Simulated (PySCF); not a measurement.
Here is a job for PySCF.
```python
from pyscf import gto, scf, mcscf
import numpy

mol = gto.M(
    atom='''
F    -0.61536244    1.07317178    0.02043593
C    -0.00000000    0.00000000   -0.00000000
F    -0.62174530   -1.06898190   -0.03868762
F     1.23710774   -0.00418989    0.01825170
''',
    basis='6-31g',
    charge=1,
    verbose=4,
)

mf = scf.RHF(mol)
mf.kernel()
mc = mcscf.CASSCF(mf, 3, 2)
mc.kernel()
occ = numpy.linalg.eigvalsh(mc.fcisolver.make_rdm1(mc.ci, mc.ncas, mc.nelecas))[::-1]
ss = mc.fcisolver.spin_square(mc.ci, mc.ncas, mc.nelecas)[0]
print('natural occupations', occ.round(4), ' <S^2>', round(ss, 4))
```

Task: Give the nuclear repulsion energy at the level CASSCF(2,3)/6-31G in PySCF.

Result: 129.2934 Eh

Task: Predict the SCF-reference HOMO energy from CASSCF(2,3)/6-31G.

Result: -28.67 eV

Task: What is the computed total energy (CASSCF(2,3)/6-31G)?

Result: -335.6295 Eh

Task: What is the computed number of basis functions (CASSCF(2,3)/6-31G)?

Result: 36

Task: What is the computed natural occupations of the active orbitals (CASSCF(2,3)/6-31G)?

Result: 2.00, 0.00, 0.00. The active orbitals reached from the default starting choice hardly correlate the electron pair: the CASSCF energy is almost that of RHF (-335.6293 Eh). These occupations therefore don't measure how much correlation the ion has.
